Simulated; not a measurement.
Cost and result up the ladder for Cu(IH)(CF3) (C4H4CuF3N2) (14 atoms). Total charge 0; singlet. Geometry: PBE-D4/def2-SVP.

Cartesian coordinates in Å:
```
C -0.3268 0.2201 -0.1232
C -1.8947 1.2763 -1.4244
C -2.2542 1.4661 -0.1142
C 2.7324 -1.8074 1.0140
Cu 1.1775 -0.7740 0.4345
F 3.9018 -1.0758 1.0975
F 3.0475 -2.8671 0.1838
F 2.5941 -2.3798 2.2652
N -0.7319 0.5233 -1.3931
N -1.2898 0.8180 0.6410
H -0.2122 0.2136 -2.2148
H -2.3672 1.6120 -2.3518
H -3.1016 1.9998 0.3252
H -1.2750 0.7750 1.6604
```

The program on 4 threads of Arm Neoverse V2 on a shared host. Times are rough, and most runs start from the orbitals of an earlier one. ωB97M-V/def2-TZVP serves as the yardstick here, not as an exact answer. Differences are given only for rows in sets of like size (and for xTB, whose basis is part of the method), since another set adds its own error. Binding counts from free atoms at the same level (C triplet, Cu doublet, F doublet, N quartet, H doublet; other spins of the atoms weren't run), without zero-point energy or a counterpoise term.

Correlated methods freeze 18 core orbitals. No other spin state of charge 0 was run.

Correlated methods converge slowly with the basis.

```json
{"level": "PBE-D4/def2-SVP", "functions": "177", "wall time": "2.3 s"}
{"level": "PBE0-D4/def2-SVP", "functions": "177", "wall time": "2.9 s"}
{"level": "PBE-D4/def2-TZVP (with forces)", "functions": "348", "wall time": "5.5 s"}
{"level": "r2SCAN-D4/def2-TZVP", "functions": "348", "wall time": "9 s"}
{"level": "PBE0-D4/def2-TZVP", "functions": "348", "wall time": "9.5 s"}
{"level": "BHLYP-D4/def2-TZVP", "functions": "348", "wall time": "9.5 s"}
{"level": "MP2/def2-TZVP", "functions": "348", "wall time": "11 s"}
{"level": "B97M-V/def2-TZVP", "functions": "348", "wall time": "19 s"}
{"level": "ωB97M-V/def2-TZVP", "functions": "348", "wall time": "21 s"}
```

Task: Estimate what each level gives for the binding energy per atom (eV).

Result: 
```tsv
level	binding energy per atom (eV)	difference from ωB97M-V/def2-TZVP (eV)	remarks
PBE-D4/def2-SVP	4.65	–	–
PBE0-D4/def2-SVP	4.43	–	–
PBE-D4/def2-TZVP (with forces)	4.53	0.22	–
r2SCAN-D4/def2-TZVP	4.33	0.02	–
PBE0-D4/def2-TZVP	4.34	0.03	–
BHLYP-D4/def2-TZVP	4.03	-0.28	–
MP2/def2-TZVP	4.30	-0.01	test for broken spin undecided
B97M-V/def2-TZVP	4.29	-0.03	–
ωB97M-V/def2-TZVP	4.31	0.00	–
```
